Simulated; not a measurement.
No2+, 100 electrons, occupied as [Rn] 5f14.

Calculated with a radial shooting solver on a logarithmic mesh with Libxc functionals: scalar-relativistic Kohn-Sham, SCAN, spin-unpolarised, spherical densities, finite nucleus; meta-GGA in the generalised Kohn-Sham scheme; Fermi nuclear charge, rms radius 5.9 fm (estimated from 0.836 A^(1/3) + 0.57 fm).

Energy parts (hartree):
| part | energy |
|---|---|
| total | -36546.3257 |
| kinetic | 45166.7227 |
| electron-nucleus | -94495.2483 |
| Hartree | 13354.8237 |
| exchange-correlation | -572.6238 |

Orbitals (lengths in bohr, moments of r in powers of bohr; r(max) is where P^2 peaks):
1s: occ. 2; eigenvalue (hartree) -5516.234; r(max) 0.006631; <1/r> 149.8; <r^2> 0.0001927
2s: occ. 2; eigenvalue (hartree) -1076.674; r(max) 0.04081; <1/r> 35.42; <r^2> 0.002835
2p: occ. 6; eigenvalue (hartree) -856.9861; r(max) 0.03612; <1/r> 27.63; <r^2> 0.002706
3s: occ. 2; eigenvalue (hartree) -281.4348; r(max) 0.1165; <1/r> 12.90; <r^2> 0.01822
3p: occ. 6; eigenvalue (hartree) -221.6706; r(max) 0.1220; <1/r> 10.76; <r^2> 0.02050
3d: occ. 10; eigenvalue (hartree) -177.8008; r(max) 0.1005; <1/r> 9.829; <r^2> 0.01729
4s: occ. 2; eigenvalue (hartree) -76.45582; r(max) 0.2584; <1/r> 5.647; <r^2> 0.08233
4p: occ. 6; eigenvalue (hartree) -56.97900; r(max) 0.2812; <1/r> 4.820; <r^2> 0.09917
4d: occ. 10; eigenvalue (hartree) -40.17840; r(max) 0.2837; <1/r> 4.339; <r^2> 0.1073
4f: occ. 14; eigenvalue (hartree) -23.45755; r(max) 0.2424; <1/r> 3.995; <r^2> 0.1006
5s: occ. 2; eigenvalue (hartree) -18.09614; r(max) 0.5239; <1/r> 2.616; <r^2> 0.3337
5p: occ. 6; eigenvalue (hartree) -11.84127; r(max) 0.5891; <1/r> 2.215; <r^2> 0.4320
5d: occ. 10; eigenvalue (hartree) -6.02269; r(max) 0.6537; <1/r> 1.868; <r^2> 0.5794
5f: occ. 14; eigenvalue (hartree) -0.77423; r(max) 0.7847; <1/r> 1.286; <r^2> 1.348
6s: occ. 2; eigenvalue (hartree) -2.88213; r(max) 1.102; <1/r> 1.093; <r^2> 1.652
6p: occ. 6; eigenvalue (hartree) -1.50804; r(max) 1.355; <1/r> 0.8222; <r^2> 2.740

The highest occupied level is 5f at -21.068 eV. For comparison, the ionisation energy in NIST's Atomic Spectra Database is 25.8 eV (semi-empirical). In exact Kohn-Sham theory the highest level is minus the ionisation energy, but local and semilocal functionals leave it too shallow, through self-interaction and a potential that decays too fast; potentials with the right tail come closer.

Beside tabulated values, note that scalar-relativistic runs lack spin-orbit coupling.

Run time: the run behind this took 0.16 s of wall time on one thread (processor not recorded).
